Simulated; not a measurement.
Reaction (redistribution): `CO[SiH2]CCl` + `[NH2][Ga]([OH])[Br]` → `ClC[SiH2]Br` + `C[O][Ga]([NH2])[OH]`

Gas-phase electronic energies from the program, PBE0-D4/def2-TZVP geometries. CCSD(T)/CBS is the MP2 limit (def2-TZVPP, def2-QZVPP) plus CCSD(T) − MP2 in def2-TZVPP, frozen cores. DFT in def2-TZVPP. For Br, Ga outer-core shells are correlated without core-valence functions, which leaves a few kJ/mol of doubt a bond. Scalar relativity is left out up to krypton. One conformer a species, not always the lowest.

`CO[SiH2]CCl`:

```xyz
12

C     0.685   -1.240    1.332
O     0.814   -0.980   -0.050
Si   -0.312   -0.262   -0.990
C    -0.332    1.607   -0.786
Cl   -0.825    2.035    0.880
H     1.337   -2.078    1.583
H     0.982   -0.368    1.920
H    -0.345   -1.504    1.599
H     0.059   -0.562   -2.396
H    -1.672   -0.771   -0.664
H    -1.043    2.077   -1.469
H     0.651    2.047   -0.958
```

`[NH2][Ga]([OH])[Br]`:

```xyz
7

N     0.512   -0.775   -0.880
Ga   -0.379    0.024    0.472
O    -0.430    1.780    0.737
Br   -1.613   -1.234    1.903
H     1.219   -0.305   -1.420
H     0.618   -1.775   -0.904
H     0.072    2.284    0.093
```

`ClC[SiH2]Br`:

Z-matrix (Å, degrees):
```
C
Si 1 1.876
Cl 1 1.780 2 110.8
H 1 1.092 2 110.1 3 119.3
H 1 1.090 2 111.5 3 -120.4
Br 2 2.214 1 109.7 3 65.6
H 2 1.484 1 109.0 3 -176.3
H 2 1.479 1 110.2 3 -54.1
```

`C[O][Ga]([NH2])[OH]`:

Cartesian coordinates in Å:
```
C 0.651 -1.756 -0.939
O 0.034 -1.164 0.180
Ga -0.209 0.585 0.315
N -0.895 1.265 1.846
O 0.353 1.551 -1.076
H -0.035 -2.474 -1.402
H 0.949 -1.030 -1.703
H 1.546 -2.302 -0.621
H -1.350 0.645 2.496
H -1.306 2.183 1.870
H 0.262 2.499 -0.967
```

```json
{"species": "`CO[SiH2]CCl`", "r2SCAN energy (Eh)": "-905.31457"}
{"species": "`[NH2][Ga]([OH])[Br]`", "r2SCAN energy (Eh)": "-4630.87579"}
{"species": "`ClC[SiH2]Br`", "r2SCAN energy (Eh)": "-3364.35010"}
{"species": "`C[O][Ga]([NH2])[OH]`", "r2SCAN energy (Eh)": "-2171.81025"}
```

Problem. Work out ΔE.

Solution. ΔE = (-3364.35010) + (-2171.81025) − (-905.31457) − (-4630.87579) = 0.03001 Eh = +78.8 kJ/mol. CCSD(T)/CBS gives +76.1 kJ/mol.

Largest T1 diagnostic among the species: 0.013.

In def2-TZVPP, CCSD(T) changes the Hartree–Fock value by −17.6 kJ/mol (the triples alone add −2.0 kJ/mol) and MP2 changes it by −19.8 kJ/mol. From PBE to PBE0 (25 % exact exchange), in def2-TZVPP and without D4, ΔE moves by +5.7 kJ/mol.

Wall times of runs on species here (7 to 12 atoms): PBE0-D4/def2-TZVPP single point (4 runs), 1.5 to 3.9 s each; MP2/def2-QZVPP single point (4 runs), 9 to 32 s each; PBE0-D4/def2-TZVP relaxation (4 runs), 15 to 60 s each; CCSD(T)/def2-TZVPP single point (4 runs), 24 s to 5.8 min each; PBE0-D4/def2-TZVP vibrational analysis (3 runs), 57 s to 3.4 min each. They ran on 4 threads of various Arm Neoverse and Intel Xeon processors. The hosts were shared, so the times are rough. The program was a development build.
